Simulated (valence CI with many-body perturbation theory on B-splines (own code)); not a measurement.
Rg29+: one-electron terms

Calculated by configuration interaction combined with many-body perturbation theory (CI+MBPT): four valence electrons over a frozen Dirac-Fock core [Xe] 4f14 5d10, radial functions for each j: 8 s, 8 p, 9 d, 9 f, 6 g, 3 h, 2 i, with the one-electron correlation potential Σ1 (screened to all orders), the two-electron term Σ2, the three-electron term Σ3, Breit, model QED; selected single and double excitations, second order for the rest, scaled by the run's own slope (own B-spline code, finite nucleus).

The last digits are not significant, and no measured levels were compared; by estimate large intervals hold to a few tenths of a per cent, small ones and those within an open d or f shell to about a per cent. Core correlation moves these levels by up to 21000 cm⁻¹, and in measured spectra 5 to 20 % of such shifts remained as error; rates that hang on mixing are uncertain with them. The start configuration was taken from a lighter ion of the sequence.

These are the spectroscopic orbitals of the CI (the correlating ones are not listed), shaped by the core and the other valence electrons. h is the expectation value of the core's Dirac-Fock operator, without the valence repulsion; Σ1 is computed up to l = 3 at one energy for each symmetry, that of its lowest orbital but kept below the first core excitation, so for empty shells it is not the orbital's own correlation shift; Breit and QED include the response of the core.

| Orbital | h (hartree) | Σ1 (cm⁻¹) | Breit (cm⁻¹) | QED (cm⁻¹) | ⟨r⟩ (bohr) |
| --- | --- | --- | --- | --- | --- |
| 6s1/2 | -32.264 | -27559 | 6904 | 5452 | 0.8073 |
| 7s1/2 | -20.585 | -9274 | 3545 | 2770 | 1.258 |
| 8s1/2 | -14.343 | -4441 | 1939 | 1541 | 1.818 |
| 6p1/2 | -30.389 | -28720 | 10479 | 1041 | 0.8330 |
| 7p1/2 | -19.603 | -9655 | 5466 | 542 | 1.298 |
| 8p1/2 | -13.76 | -4673 | 2997 | 308 | 1.871 |
| 6p3/2 | -27.217 | -22573 | 3829 | 1039 | 0.9376 |
| 7p3/2 | -17.982 | -8519 | 2160 | 586 | 1.418 |
| 8p3/2 | -12.803 | -4255 | 1528 | 343 | 2.014 |
| 6d3/2 | -24.431 | -17805 | 3111 | -248 | 0.9878 |
| 7d3/2 | -16.429 | -7338 | 1710 | -130 | 1.507 |
| 8d3/2 | -11.859 | -3946 | 1046 | -77.8 | 2.126 |
| 6d5/2 | -23.899 | -16149 | 1901 | -52.6 | 1.013 |
| 7d5/2 | -16.141 | -6846 | 1061 | -25.0 | 1.536 |
| 8d5/2 | -11.684 | -3726 | 678 | -14.2 | 2.159 |
| 5f5/2 | -33.052 | -25229 | 1265 | -872 | 0.6059 |
| 6f5/2 | -20.49 | -12438 | 752 | -320 | 1.093 |
| 5f7/2 | -32.735 | -23890 | -313 | -626 | 0.6146 |
| 6f7/2 | -20.341 | -12274 | 106 | -222 | 1.102 |
| 5g7/2 | -25.078 |  | -1255 | -399 | 0.6641 |
| 5g9/2 | -25.037 |  | -1847 | -340 | 0.6672 |

Among the shells of the start configuration 5f2 6s2, Σ1 is largest in size for 6s1/2, where it is 0.39 % of h.

Lowest root of each symmetry, sizes in configuration state functions:

```
J  Parity  Roots  Reference  Variational  Second order  Change by selected CI (cm⁻¹)  Change by second order (cm⁻¹)
0    even      3         27        10893         95534                        -11124                             -5
1    even      4         50        22543        170414                         -7339                             -8
2    even      9         89        26910        454590                         -8744                            -23
3    even      6         86        23517        346479                         -7750                            -50
4    even      9         96        26091        616397                         -6973                            -29
5    even      6         72        23503        381768                         -5982                            -36
6    even      5         60        23837        353502                         -6421                            -38
7    even      4         33        23304        289601                         -6450                            -33
8    even      4         22        23342        292564                         -6542                            -10
9    even      2          7        17460        228414                         -6274                            -10
0     odd      2          9        10186        129658                         -9723                             -9
1     odd      4         26        24053        295565                         -9214                            -12
2     odd      6         36        29840        463711                         -9930                            -19
3     odd      6         38        29966        619282                        -10886                            -56
4     odd      5         37        29395        582722                         -7023                            -31
5     odd      5         32        29283        602724                         -8482                            -32
6     odd      4         22        29065        589645                         -7270                            -35
7     odd      3         13        30073        551652                         -7888                            -25
8     odd      2          6        25587        362894                         -8551                            -21
```

Cost: the run behind this took 7.8 min of wall time on one thread of Intel Xeon at 2.3 GHz. The host was shared, so the time is rough.
